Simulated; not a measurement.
Species: Po33+. Configuration: [Kr] 4d10 4f5. All-electron calculation, Dirac Kohn-Sham, BLYP, spin-unpolarised, spherical densities, finite nucleus; open shells fill j = l - 1/2 first; Fermi nuclear charge, rms radius 5.5628 fm. Program: a radial shooting solver on a logarithmic mesh with Libxc functionals.

Normalised radial functions P(r) = r R(r) (large component), r in bohr:

| r | 3d5/2 | 4f5/2 |
|---|---|---|
| 0.001395 | 0.0001 | 0.0000 |
| 0.001773 | 0.0002 | 0.0000 |
| 0.002272 | 0.0004 | 0.0000 |
| 0.002888 | 0.0008 | 0.0000 |
| 0.003672 | 0.0016 | 0.0000 |
| 0.004705 | 0.0033 | 0.0000 |
| 0.005981 | 0.0065 | 0.0000 |
| 0.007604 | 0.0125 | 0.0001 |
| 0.009744 | 0.0244 | 0.0003 |
| 0.01239 | 0.0461 | 0.0006 |
| 0.01575 | 0.0853 | 0.0015 |
| 0.02018 | 0.1571 | 0.0035 |
| 0.02565 | 0.2756 | 0.0078 |
| 0.03261 | 0.4660 | 0.0173 |
| 0.04179 | 0.7641 | 0.0382 |
| 0.05312 | 1.1638 | 0.0791 |
| 0.06753 | 1.6522 | 0.1565 |
| 0.08654 | 2.1663 | 0.2986 |
| 0.11 | 2.5270 | 0.5204 |
| 0.1399 | 2.5863 | 0.8348 |
| 0.1778 | 2.2553 | 1.2129 |
| 0.2278 | 1.5926 | 1.5765 |
| 0.2896 | 0.8907 | 1.7635 |
| 0.3682 | 0.3705 | 1.6698 |
| 0.4718 | 0.1019 | 1.2782 |
| 0.5998 | 0.0184 | 0.7674 |
| 0.7625 | 0.0019 | 0.3361 |
| 0.9771 | 0.0001 | 0.0941 |
| 1.242 | 0.0000 | 0.0163 |

3d5/2: eigenvalue -3826.1 eV, 0 radial nodes, <r> = 0.156 bohr, 90 % of the charge inside 0.241 bohr. 4f5/2: eigenvalue -1267.9 eV, 0 radial nodes, <r> = 0.360 bohr, 90 % of the charge inside 0.544 bohr.

Run time: the calculation behind this took 0.09 s on one thread (processor not recorded).
